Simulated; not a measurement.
Pu33+, 61 electrons, occupied as [Kr] 4d10 4f14 5s1. All-electron calculation, Dirac Kohn-Sham, exchange-only LDA, spin-unpolarised, spherical densities, finite nucleus; Fermi nuclear charge, rms radius 5.8948 fm. Program: a radial shooting solver on a logarithmic mesh with Libxc functionals.

X-ray form factor f0, the Fourier transform of the density (f0(0) = 61):

sin(theta)/lambda (1/angstrom),f0 (electrons)
0.05,60.912
0.1,60.648
0.15,60.213
0.2,59.612
0.25,58.853
0.3,57.947
0.4,55.736
0.5,53.089
0.6,50.122
0.8,43.707
1,37.342
1.25,30.332
1.5,24.831
2,18.056

The run behind this took 0.1 s of wall time on one thread (processor not recorded).
